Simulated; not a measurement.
Reactions of C3H6ClN (`CC(=N)CCl`).

Isolated molecules relaxed with PBE0-D4/def2-TZVP; ΔE leaves out vibrations. CBS: MP2 limit from def2 TZ/QZ plus the TZ coupled-cluster correction, frozen cores. This one scheme is used for every species, atoms too. DFT in def2-TZVPP. Open shells (•) are unrestricted, without spin–orbit coupling. Spin–orbit coupling would lower the free atoms: a little for C, Cl. Elements past krypton have def2 core potentials. Bonds to Ge, I, Se are less sure, by a few kJ/mol each and by 10 to 20 or more in all where they break to atoms, as the def2 sets lack core-valence functions. Scalar relativity is left out up to krypton. Each species was taken in one conformer, which may not be the lowest.

| reaction | ωB97M-V (kcal/mol) | CCSD(T)/CBS(def2) (kcal/mol) |
| --- | --- | --- |
| `CC(=N)CCl` + H–F → `FCCl` + `CC=N` | 14.1 | 17.1 |
| `CC(=N)CCl` + H₂ → `N=CCCl` + CH₄ | -11.2 | -10.9 |
| `CC(=N)CCl` → 3 C• + Cl• + 6 H• + N• | 1021.2 | 1015.3 |
| `CC(=N)CCl` + HI → `CC(=N)CI` + HCl | -4.2 | -6.6 |
| `CC(=N)CCl` + `S[SiH2][SeH]` → `CS[SiH2][SeH]` + `N=CCCl` | 7.6 | 7.4 |
| `CC(=N)CCl` → `[CH2]` (triplet) + `N=CCCl` | 110.0 | 109.4 |
| `CC(=N)CCl` → `[CH2]` (triplet) + `CC(=N)Cl` | 99.7 | 99.7 |
| `CC(=N)CCl` + H–F → `N=C(F)CCl` + CH₄ | -0.3 | 3.7 |
| `CC(=N)CCl` + `[NH2][GeH2][F]` → `C[NH][GeH2][F]` + `N=CCCl` | 15.1 | 14.9 |
| `CC(=N)CCl` + HCl → `CC(=N)Cl` + `CCl` | 1.0 | 1.8 |

Largest T1 diagnostic: 0.012, for `CC(=N)Cl`.

Wall-clock times of runs on species here (2 to 11 atoms): PBE0-D4/def2-TZVPP single point (18 runs), 0.05 to 4.2 s each; PBE0-D4/def2-TZVP vibrational analysis (16 runs), 0.15 s to 3.2 min each. They ran on 2 to 4 threads of various AMD EPYC and Arm Neoverse processors (where recorded). Some hosts were shared with other jobs. The program was a development build.
